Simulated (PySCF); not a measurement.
Geometry (Å), atoms numbered from 1 in this order:
```xyz
20

C     2.183   -1.533    0.287
C     1.912   -0.321   -0.206
P     0.281    0.409   -0.135
C     0.408    2.180   -0.408
C    -0.618    0.025    1.411
C    -1.878   -0.635    0.921
C    -2.017   -0.822   -0.396
C    -0.906   -0.359   -1.299
H     1.432   -2.154    0.787
H     3.188   -1.956    0.205
H     2.685    0.275   -0.704
H    -0.598    2.623   -0.373
H     1.036    2.634    0.372
H     0.856    2.373   -1.394
H    -0.011   -0.626    2.062
H    -0.805    0.951    1.979
H    -2.637   -0.944    1.645
H    -2.897   -1.300   -0.834
H    -0.423   -1.186   -1.846
H    -1.238    0.375   -2.053
```

Total charge +1.

Geometry: PBE0-D3(BJ)/def2-SVP; GIAO absolute shieldings from PySCF, gas phase, non-relativistic, averaged over equivalent atoms.

At mPW1PW91/pcSseg-1 (203 basis functions, 39 s wall time on 1 thread of an Arm Neoverse V1, shared host):
```json
{"atoms": "C1", "σ (ppm)": "24.4"}
{"atoms": "C6/C7", "σ (ppm)": "47.8"}
{"atoms": "C2", "σ (ppm)": "58.6"}
{"atoms": "C5/C8", "σ (ppm)": "146.5"}
{"atoms": "C4", "σ (ppm)": "174.6"}
{"atoms": "P3", "σ (ppm)": "293.2"}
{"atoms": "H10", "σ (ppm)": "23.83"}
{"atoms": "H9", "σ (ppm)": "24.44"}
{"atoms": "H11", "σ (ppm)": "24.84"}
{"atoms": "H17/H18", "σ (ppm)": "24.99"}
{"atoms": "H16/H20", "σ (ppm)": "28.14"}
{"atoms": "H15/H19", "σ (ppm)": "28.18"}
{"atoms": "H12/H13/H14", "σ (ppm)": "29.32"}
```

Task: Predict the values at PBE0/pcSseg-1 on the same geometry.

Result: 
| atoms | σ at PBE0/pcSseg-1 | change |
| --- | --- | --- |
| C1 | 25.2 | +0.8 |
| C6/C7 | 48.7 | +0.9 |
| C2 | 59.2 | +0.6 |
| C5/C8 | 147.3 | +0.8 |
| C4 | 175.5 | +0.9 |
| P3 | 295.9 | +2.7 |
| H10 | 23.77 | -0.06 |
| H9 | 24.37 | -0.07 |
| H11 | 24.76 | -0.08 |
| H17/H18 | 24.93 | -0.06 |
| H16/H20 | 28.09 | -0.05 |
| H15/H19 | 28.13 | -0.05 |
| H12/H13/H14 | 29.28 | -0.04 |

The largest change is at P3 (phosphorus bonded to 4 C, in a 5-membered ring). Cost: 203 basis functions, 40 s wall time on 1 thread of an Arm Neoverse V1, shared host. The order of the carbon signals is the same at both levels.
